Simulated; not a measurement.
Results of a calculation; reference values are marked as such.
The radon ion Rn17+, configuration [Xe] 4f14 5d1. Code: a radial shooting solver on a logarithmic mesh with Libxc functionals. Model: scalar-relativistic Kohn-Sham, PBEsol, spin-polarised, spherical densities, finite nucleus; open shells are filled with parallel spins first (spin-orbit coupling, left out, can overturn this in heavy ions); Fermi nuclear charge, rms radius 5.6915 fm.

Normalised radial functions P(r) = r R(r), r in bohr:

r	5s down
0.002236	0.1989
0.002562	0.2133
0.002935	0.2273
0.003362	0.2406
0.003852	0.2524
0.004413	0.2622
0.005016	0.2688
0.005747	0.2719
0.006584	0.2700
0.007543	0.2616
0.008642	0.2454
0.009901	0.2201
0.01134	0.1843
0.01289	0.1402
0.01477	0.0820
0.01692	0.0126
0.01939	-0.0662
0.02221	-0.1511
0.02545	-0.2366
0.02892	-0.3109
0.03314	-0.3740
0.03796	-0.4100
0.04349	-0.4075
0.04983	-0.3570
0.05709	-0.2534
0.06489	-0.1097
0.07434	0.0795
0.08517	0.2814
0.09758	0.4596
0.1118	0.5708
0.1281	0.5747
0.1456	0.4582
0.1668	0.2098
0.1911	-0.1278
0.2189	-0.4791
0.2508	-0.7474
0.2873	-0.8412
0.3292	-0.7064
0.3741	-0.3757
0.4286	0.1257
0.4911	0.6674
0.5626	1.1209
0.6446	1.3862
0.7385	1.4217
0.8394	1.2680
0.9616	0.9792
1.102	0.6562
1.262	0.3789
1.446	0.1864
1.657	0.0767
1.883	0.0277
2.157	0.0075
2.472	0.0016
2.832	0.0002

5s down: eigenvalue -527.41 eV, 4 radial nodes at r = 0.0173, 0.0704, 0.182, 0.415 bohr, <r> = 0.734 bohr, 90 % of the charge inside 1.03 bohr.

Time and hardware: the calculation behind this took 0.25 s (wall time) on one thread (processor not recorded).
